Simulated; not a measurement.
Harmonic frequencies (cm⁻¹) at PBE0-D4/def2-TZVP from the program: 57, 206, 257, 406, 590, 731, 846, 886, 976, 1007, 1056, 1091, 1189, 1262, 1275, 1405, 1418, 1439, 1494, 1500, 2585, 3002, 3043, 3047, 3115, 3121, 3851.

Each molecule was computed in one conformer, which needn't be the lowest.

Question: Which molecule is it?
A. `CCBO`
B. `BOCC`
C. `CB(C)O`
D. `CBCO`

Answer: A.

Wall times of runs on species here: PBE0-D4/def2-TZVP vibrational analysis (4 runs), 76 s to 4 min each. They ran on 2 to 4 threads of Arm Neoverse V1 or Arm Neoverse V2 (where recorded). Some shared hosts; development build.
